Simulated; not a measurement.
# Molecular dynamics of F$_{4}$HOTa

input.yaml

```yaml
crystal:
  periodic: [false, false, false]
  atoms:
    - { symbol: Ta, position_ang: [-0.012327, -0.051653, 0.06853] }
    - { symbol: O, position_ang: [1.802974, -0.177784, 0.268288] }
    - { symbol: H, position_ang: [2.735229, -0.236216, 0.399892] }
    - { symbol: F, position_ang: [-0.499125, -0.059153, 1.887545] }
    - { symbol: F, position_ang: [-0.09166, -0.004187, -1.812003] }
    - { symbol: F, position_ang: [-0.629561, 1.709228, 0.02717] }
    - { symbol: F, position_ang: [-0.858429, -1.711036, -0.049123] }
basis:
  gaussian: { orbitals: def2-SVP }
hamiltonian:
  xc: hf
md:
  timestep: 0.5
  n_steps: 150
  ensemble: nve_milne
  temperature: 2000.0
  initial_velocities: maxwell_boltzmann
  seed: 136044
```

Command:

```bash
$ dft run input.yaml --threads 1 --pin off --max-ram 2048MiB --backend cpu --events-out ev --progress --plain --runs-dir out
```

It starts from a relaxed structure.

Output, in part (one step line in 3, the closing report, with atoms numbered from 0):

```
md step     0: t =     0.00 fs  T =  2000.0 K  F+E_penalty+E_count = -14408.96605607 eV  E_kin = 1.292600 eV  conserved = -14407.67345608 eV  (41 SCF iters)
md step     3: t =     1.50 fs  T =  1944.1 K  F+E_penalty+E_count = -14408.93004651 eV  E_kin = 1.256462 eV  conserved = -14407.67358471 eV  (38 SCF iters)
md step     6: t =     3.00 fs  T =  1915.1 K  F+E_penalty+E_count = -14408.91117562 eV  E_kin = 1.237702 eV  conserved = -14407.67347370 eV  (38 SCF iters)
md step     9: t =     4.50 fs  T =  1785.1 K  F+E_penalty+E_count = -14408.82722309 eV  E_kin = 1.153740 eV  conserved = -14407.67348260 eV  (39 SCF iters)
md step    12: t =     6.00 fs  T =  1640.3 K  F+E_penalty+E_count = -14408.73377337 eV  E_kin = 1.060157 eV  conserved = -14407.67361659 eV  (38 SCF iters)
md step    15: t =     7.50 fs  T =  1580.8 K  F+E_penalty+E_count = -14408.69538728 eV  E_kin = 1.021659 eV  conserved = -14407.67372825 eV  (38 SCF iters)
md step    18: t =     9.00 fs  T =  1436.3 K  F+E_penalty+E_count = -14408.60200940 eV  E_kin = 0.928280 eV  conserved = -14407.67372954 eV  (38 SCF iters)
md step    21: t =    10.50 fs  T =  1329.7 K  F+E_penalty+E_count = -14408.53302251 eV  E_kin = 0.859403 eV  conserved = -14407.67361914 eV  (66 SCF iters)
md step    24: t =    12.00 fs  T =  1241.7 K  F+E_penalty+E_count = -14408.47602623 eV  E_kin = 0.802479 eV  conserved = -14407.67354735 eV  (39 SCF iters)
md step    27: t =    13.50 fs  T =  1107.9 K  F+E_penalty+E_count = -14408.38966668 eV  E_kin = 0.716056 eV  conserved = -14407.67361064 eV  (40 SCF iters)
md step    30: t =    15.00 fs  T =  1076.3 K  F+E_penalty+E_count = -14408.36930805 eV  E_kin = 0.695626 eV  conserved = -14407.67368195 eV  (40 SCF iters)
md step    33: t =    16.50 fs  T =  1011.5 K  F+E_penalty+E_count = -14408.32745323 eV  E_kin = 0.653756 eV  conserved = -14407.67369684 eV  (40 SCF iters)
md step    36: t =    18.00 fs  T =   904.5 K  F+E_penalty+E_count = -14408.25820557 eV  E_kin = 0.584575 eV  conserved = -14407.67363059 eV  (40 SCF iters)
md step    39: t =    19.50 fs  T =   882.1 K  F+E_penalty+E_count = -14408.24365572 eV  E_kin = 0.570113 eV  conserved = -14407.67354253 eV  (40 SCF iters)
md step    42: t =    21.00 fs  T =   774.4 K  F+E_penalty+E_count = -14408.17404947 eV  E_kin = 0.500521 eV  conserved = -14407.67352877 eV  (40 SCF iters)
md step    45: t =    22.50 fs  T =   706.8 K  F+E_penalty+E_count = -14408.13035245 eV  E_kin = 0.456795 eV  conserved = -14407.67355748 eV  (41 SCF iters)
md step    48: t =    24.00 fs  T =   693.9 K  F+E_penalty+E_count = -14408.12201570 eV  E_kin = 0.448446 eV  conserved = -14407.67357013 eV  (40 SCF iters)
md step    51: t =    25.50 fs  T =   613.9 K  F+E_penalty+E_count = -14408.07025745 eV  E_kin = 0.396738 eV  conserved = -14407.67351903 eV  (41 SCF iters)
md step    54: t =    27.00 fs  T =   623.2 K  F+E_penalty+E_count = -14408.07619331 eV  E_kin = 0.402747 eV  conserved = -14407.67344630 eV  (67 SCF iters)
md step    57: t =    28.50 fs  T =   605.5 K  F+E_penalty+E_count = -14408.06474975 eV  E_kin = 0.391345 eV  conserved = -14407.67340506 eV  (40 SCF iters)
md step    60: t =    30.00 fs  T =   567.9 K  F+E_penalty+E_count = -14408.04050085 eV  E_kin = 0.367064 eV  conserved = -14407.67343638 eV  (41 SCF iters)
md step    63: t =    31.50 fs  T =   655.8 K  F+E_penalty+E_count = -14408.09729552 eV  E_kin = 0.423822 eV  conserved = -14407.67347398 eV  (40 SCF iters)
md step    66: t =    33.00 fs  T =   719.2 K  F+E_penalty+E_count = -14408.13833889 eV  E_kin = 0.464850 eV  conserved = -14407.67348864 eV  (40 SCF iters)
md step    69: t =    34.50 fs  T =   778.8 K  F+E_penalty+E_count = -14408.17678889 eV  E_kin = 0.503322 eV  conserved = -14407.67346692 eV  (40 SCF iters)
md step    72: t =    36.00 fs  T =   875.6 K  F+E_penalty+E_count = -14408.23931543 eV  E_kin = 0.565876 eV  conserved = -14407.67343970 eV  (40 SCF iters)
md step    75: t =    37.50 fs  T =   885.0 K  F+E_penalty+E_count = -14408.24544140 eV  E_kin = 0.571979 eV  conserved = -14407.67346231 eV  (40 SCF iters)
md step    78: t =    39.00 fs  T =   976.0 K  F+E_penalty+E_count = -14408.30426719 eV  E_kin = 0.630764 eV  conserved = -14407.67350342 eV  (40 SCF iters)
md step    81: t =    40.50 fs  T =  1086.3 K  F+E_penalty+E_count = -14408.37560717 eV  E_kin = 0.702078 eV  conserved = -14407.67352876 eV  (38 SCF iters)
md step    84: t =    42.00 fs  T =  1087.4 K  F+E_penalty+E_count = -14408.37632897 eV  E_kin = 0.702801 eV  conserved = -14407.67352814 eV  (39 SCF iters)
md step    87: t =    43.50 fs  T =  1121.4 K  F+E_penalty+E_count = -14408.39829969 eV  E_kin = 0.724782 eV  conserved = -14407.67351748 eV  (38 SCF iters)
md step    90: t =    45.00 fs  T =  1060.9 K  F+E_penalty+E_count = -14408.35916209 eV  E_kin = 0.685649 eV  conserved = -14407.67351283 eV  (39 SCF iters)
md step    93: t =    46.50 fs  T =  1001.2 K  F+E_penalty+E_count = -14408.32062916 eV  E_kin = 0.647095 eV  conserved = -14407.67353465 eV  (39 SCF iters)
md step    96: t =    48.00 fs  T =  1025.5 K  F+E_penalty+E_count = -14408.33630787 eV  E_kin = 0.662759 eV  conserved = -14407.67354875 eV  (39 SCF iters)
md step    99: t =    49.50 fs  T =   963.1 K  F+E_penalty+E_count = -14408.29600192 eV  E_kin = 0.622442 eV  conserved = -14407.67355991 eV  (39 SCF iters)
md step   102: t =    51.00 fs  T =   929.4 K  F+E_penalty+E_count = -14408.27421710 eV  E_kin = 0.600666 eV  conserved = -14407.67355068 eV  (40 SCF iters)
md step   105: t =    52.50 fs  T =   929.5 K  F+E_penalty+E_count = -14408.27425760 eV  E_kin = 0.600743 eV  conserved = -14407.67351451 eV  (40 SCF iters)
md step   108: t =    54.00 fs  T =   888.9 K  F+E_penalty+E_count = -14408.24804745 eV  E_kin = 0.574528 eV  conserved = -14407.67351943 eV  (40 SCF iters)
md step   111: t =    55.50 fs  T =   953.6 K  F+E_penalty+E_count = -14408.28982141 eV  E_kin = 0.616301 eV  conserved = -14407.67352005 eV  (40 SCF iters)
md step   114: t =    57.00 fs  T =  1020.2 K  F+E_penalty+E_count = -14408.33286113 eV  E_kin = 0.659339 eV  conserved = -14407.67352194 eV  (40 SCF iters)
md step   117: t =    58.50 fs  T =  1049.7 K  F+E_penalty+E_count = -14408.35193222 eV  E_kin = 0.678406 eV  conserved = -14407.67352602 eV  (40 SCF iters)
md step   120: t =    60.00 fs  T =  1173.7 K  F+E_penalty+E_count = -14408.43205248 eV  E_kin = 0.758575 eV  conserved = -14407.67347699 eV  (40 SCF iters)
md step   123: t =    61.50 fs  T =  1202.6 K  F+E_penalty+E_count = -14408.45070069 eV  E_kin = 0.777236 eV  conserved = -14407.67346454 eV  (40 SCF iters)
md step   126: t =    63.00 fs  T =  1229.1 K  F+E_penalty+E_count = -14408.46786901 eV  E_kin = 0.794393 eV  conserved = -14407.67347558 eV  (41 SCF iters)
md step   129: t =    64.50 fs  T =  1314.7 K  F+E_penalty+E_count = -14408.52314441 eV  E_kin = 0.849661 eV  conserved = -14407.67348312 eV  (39 SCF iters)
md step   132: t =    66.00 fs  T =  1305.7 K  F+E_penalty+E_count = -14408.51732578 eV  E_kin = 0.843843 eV  conserved = -14407.67348280 eV  (39 SCF iters)
md step   135: t =    67.50 fs  T =  1310.1 K  F+E_penalty+E_count = -14408.52017295 eV  E_kin = 0.846706 eV  conserved = -14407.67346739 eV  (40 SCF iters)
md step   138: t =    69.00 fs  T =  1277.7 K  F+E_penalty+E_count = -14408.49924464 eV  E_kin = 0.825797 eV  conserved = -14407.67344723 eV  (40 SCF iters)
md step   141: t =    70.50 fs  T =  1187.5 K  F+E_penalty+E_count = -14408.44092124 eV  E_kin = 0.767455 eV  conserved = -14407.67346599 eV  (40 SCF iters)
md step   144: t =    72.00 fs  T =  1220.8 K  F+E_penalty+E_count = -14408.46249143 eV  E_kin = 0.789002 eV  conserved = -14407.67348978 eV  (39 SCF iters)
md step   147: t =    73.50 fs  T =  1254.5 K  F+E_penalty+E_count = -14408.48429799 eV  E_kin = 0.810801 eV  conserved = -14407.67349740 eV  (39 SCF iters)
md step   150: t =    75.00 fs  T =  1244.7 K  F+E_penalty+E_count = -14408.47796277 eV  E_kin = 0.804478 eV  conserved = -14407.67348467 eV  (68 SCF iters)
Total energy: -14408.47796277 eV, -529.5017987145 hartree
Atom 0 at    -0.036788    -0.062318     0.059448 Å, force     1.846904     1.081603     0.515215 eV/Å
Atom 1 at     1.866631    -0.270711     0.253743 Å, force    -3.559375    -0.162819     0.826696 eV/Å
Atom 2 at     2.746171    -0.158169    -0.005571 Å, force     1.155643     0.210823    -0.570797 eV/Å
Atom 3 at    -0.152388    -0.013475     1.964927 Å, force    -0.043616     0.240856    -1.221302 eV/Å
Atom 4 at     0.439458     0.184917    -1.786043 Å, force    -1.060046    -0.284088     0.862711 eV/Å
Atom 5 at    -1.088017     1.534852    -0.052921 Å, force     1.095562    -1.576825     0.140788 eV/Å
Atom 6 at    -1.099044    -1.595753     0.047887 Å, force     0.564928     0.490449    -0.553311 eV/Å
Dipole moment:     0.463927    -0.097536    -0.148948 e Å
```

The run went to its last step. The conserved energy stayed within 0.051 meV per atom of its start (net change -0.0041 meV per atom), so the integration is sound. Over the second half the temperature averaged 0.55 of the 2000 K drawn at the start: a run that starts near a minimum puts about half its kinetic energy into the potential. A run of 0.075 ps of so small a system gives no equilibrium averages.

The same pairs are bonded in the first frame and the last. Pairs count as bonded within 1.25 times the sum of covalent radii (0.12 Å more for H–H).

Last frame:

```xyz
7
Properties=species:S:1:pos:R:3
Ta -0.037 -0.062 0.059
O 1.867 -0.271 0.254
H 2.746 -0.158 -0.006
F -0.152 -0.013 1.965
F 0.440 0.185 -1.786
F -1.088 1.535 -0.053
F -1.099 -1.596 0.048
```

Time of the run: 6.4 min on 1 thread of Arm Neoverse V2, on a shared host, peak memory 0.22 GiB.
